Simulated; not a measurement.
Reactions of CHClF$_{2}$O, SMILES `OC(F)(F)Cl`.

Calculated with an electronic-structure code (gas phase, PBE0-D4/def2-TZVP geometries, no zero-point term in ΔE). CCSD(T)/CBS adds triple-zeta CCSD(T) − MP2 to the extrapolated MP2 energy (def2 sets, frozen cores). This one scheme is used for every species, atoms too. Functionals use def2-TZVPP. B3LYP here is the variant with VWN-RPA as its local correlation; programs differ in this. No spin–orbit coupling; open shells (•) take unrestricted orbitals. Spin–orbit coupling would lower the free atoms: a little for C, Cl, F, O. For Br outer-core shells are correlated without core-valence functions, so the limit isn't a true one: a few kJ/mol of doubt a bond, and 10 to 20 or more in all where bonds break to atoms. Scalar relativity is left out up to krypton. One conformer a species, not always the lowest.

```json
{"reaction": "`OC(F)(F)Cl` → C• + Cl• + 2 F• + H• + O•", "CCSD(T)/CBS(def2) (kcal/mol)": "527.1"}
{"reaction": "`OC(F)(F)Cl` + H₂ → `FC(F)Cl` + H₂O", "CCSD(T)/CBS(def2) (kcal/mol)": "?"}
{"reaction": "`OC(F)(F)Cl` → `F[C](F)Cl`• + `[OH]`•", "CCSD(T)/CBS(def2) (kcal/mol)": "112.1"}
{"reaction": "`OC(F)(F)Cl` + HBr → `FC(F)(Cl)Br` + H₂O", "CCSD(T)/CBS(def2) (kcal/mol)": "?"}
{"reaction": "`OC(F)(F)Cl` + NH₃ → `NC(O)(F)F` + HCl", "CCSD(T)/CBS(def2) (kcal/mol)": "-11.2"}
{"reaction": "`OC(F)(F)Cl` + H₂O → `OC(O)(F)Cl` + H–F", "CCSD(T)/CBS(def2) (kcal/mol)": "-1.7"}
{"reaction": "`OC(F)(F)Cl` + H₂ → `OC(F)F` + HCl", "CCSD(T)/CBS(def2) (kcal/mol)": "-22.9"}
{"reaction": "`OC(F)(F)Cl` + HBr → `OC(F)(Cl)Br` + H–F", "CCSD(T)/CBS(def2) (kcal/mol)": "6.3"}
```

Task: Fill in the missing values. (An estimate is asked.)

Result: Computed: `OC(F)(F)Cl` + H₂ → `FC(F)Cl` + H₂O: -13.9 kcal/mol; `OC(F)(F)Cl` + HBr → `FC(F)(Cl)Br` + H₂O: +9.8 kcal/mol.

Largest T1 diagnostic: 0.015, for `F[C](F)Cl`•.

Wall times of runs on species here (2 to 8 atoms): PBE0-D4/def2-TZVPP single point (15 runs), 0.05 to 3.4 s each; PBE0-D4/def2-TZVP relaxation (15 runs), 0.15 to 31 s each; CCSD(T)/def2-TZVPP single point (15 runs), 0.1 s to 2.2 min each; PBE0-D4/def2-TZVP vibrational analysis (15 runs), 0.15 s to 1.9 min each. They ran on 2 to 4 threads of AMD EPYC 7R13 or Arm Neoverse V1 (where recorded). Some hosts were shared with other jobs. The program was a development build.
